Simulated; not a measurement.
Values are calculated unless marked as measured or tabulated.
Pa II, 90 electrons, occupied as [Rn] 5f2 7s2.

Code: a radial shooting solver on a logarithmic mesh with Libxc functionals. Model: scalar-relativistic Kohn-Sham, OLYP, spin-polarised, spherical densities, point nucleus; open shells are filled with parallel spins first (spin-orbit coupling, left out, can overturn this in heavy ions).

Energy parts (hartree):
part                       energy
total                 -27214.6162
kinetic                31901.9412
electron-nucleus      -68776.6319
Hartree                10131.7304
exchange-correlation    -471.6558

Orbitals (lengths in bohr, moments of r in powers of bohr; r(max) is where P^2 peaks):
orbital  occ.  eigenvalue (hartree)    r(max)      <r^2>
1s up       1             -4154.539  0.008274  0.0002695
1s down     1             -4154.539  0.008274  0.0002695
2s up       1             -774.1091   0.04908   0.004033
2s down     1             -774.1090   0.04908   0.004033
2p up       3             -645.2124   0.04185   0.003591
2p down     3             -645.2123   0.04185   0.003591
3s up       1             -194.9635    0.1388    0.02583
3s down     1             -194.9575    0.1388    0.02583
3p up       3             -159.0975    0.1414    0.02762
3p down     3             -159.0913    0.1414    0.02762
3d up       5             -127.5908    0.1155    0.02297
3d down     5             -127.5860    0.1155    0.02297
4s up       1             -49.52221    0.3094     0.1196
4s down     1             -49.51799    0.3094     0.1196
4p up       3             -37.80266    0.3304     0.1395
4p down     3             -37.79905    0.3304     0.1395
4d up       5             -25.87324    0.3335     0.1524
4d down     5             -25.86935    0.3335     0.1524
4f up       7             -13.15394    0.2903     0.1535
4f down     7             -13.14794    0.2904     0.1534
5s up       1             -11.12692    0.6456     0.5191
5s down     1             -11.10706    0.6454     0.5181
5p up       3              -7.53311    0.7177     0.6616
5p down     3              -7.50554    0.7171     0.6596
5d up       5              -3.72043    0.8149     0.9330
5d down     5              -3.68275    0.8136     0.9292
5f up       2              -0.37237     1.107      2.844
5f down     0              -0.33014     1.104      3.001
6s up       1              -1.97249     1.381      2.514
6s down     1              -1.92551     1.383      2.533
6p up       3              -1.10366     1.644      3.778
6p down     3              -1.06678     1.651      3.840
6d up       0              -0.31498     2.319      9.616
6d down     0              -0.29906     2.358      10.20
7s up       1              -0.34726     3.344      15.89
7s down     1              -0.34077     3.399      16.32
7p up       0              -0.20266     4.414      29.69
7p down     0              -0.20032     4.450      30.18

The highest occupied level is 7s down at -9.273 eV. Spin moment in Bohr magnetons: 2. The density falls to 0.001 e/bohr^3 at r = 5.02 bohr. For comparison, the ionisation energy in NIST's Atomic Spectra Database is 11.9 eV (semi-empirical). In exact Kohn-Sham theory the highest level is minus the ionisation energy, but local and semilocal functionals leave it too shallow, through self-interaction and a potential that decays too fast; potentials with the right tail come closer. Summed over all electrons, <r^2> = 85.34 bohr^2, which gives a Langevin (diamagnetic) susceptibility term of -67.6 x 10^-6 cm^3/mol.

The run behind this took 0.53 s of wall time on one thread (processor not recorded).
